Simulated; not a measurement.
Values are calculated unless marked as measured or tabulated.
Lr47+, 56 electrons, occupied as [Kr] 4d10 4f10 (the NIST ground configuration). Code: a radial shooting solver on a logarithmic mesh with Libxc functionals. Model: scalar-relativistic Kohn-Sham, PBEsol, spin-polarised, spherical densities, finite nucleus; open shells are filled with parallel spins first (spin-orbit coupling, left out, can overturn this in heavy ions); Fermi nuclear charge, rms radius 5.95 fm (estimated from 0.836 A^(1/3) + 0.57 fm).

Normalised radial functions P(r) = r R(r), r in bohr:

```
   r/bohr * 4d up, o 4d down (the largest magnitude, 2.07, reaches the edge; | marks zero, & curves that meet)
 0.001624                             &
 0.002064                             &
 0.002624                             &
 0.003309                             &
 0.004207                             &
 0.005348                             &
 0.006798                             &
 0.008642                             &
  0.01099                             |&
  0.01397                             |&
  0.01775                             | &
  0.02257                             |   &
  0.02869                             |     &
  0.03648                             |        &
  0.04637                             |           &
  0.05895                             |               &
  0.07494                             |                &
  0.09526                             |              &
   0.1211                             |      &
   0.1527                        &    |
   0.1942          &                  |
   0.2468  &                          |
   0.3138   &                         |
   0.3989           &                 |
   0.5071                     &       |
   0.6446                          o* |
   0.8195                             &
```

4d up: eigenvalue -2912.2 eV, 1 radial node at r = 0.140 bohr, <r> = 0.286 bohr, 90 % of the charge inside 0.418 bohr. 4d down: eigenvalue -2903.6 eV, 1 radial node at r = 0.140 bohr, <r> = 0.286 bohr, 90 % of the charge inside 0.418 bohr.

The run behind this needed 0.21 s of wall time on one thread (processor not recorded).
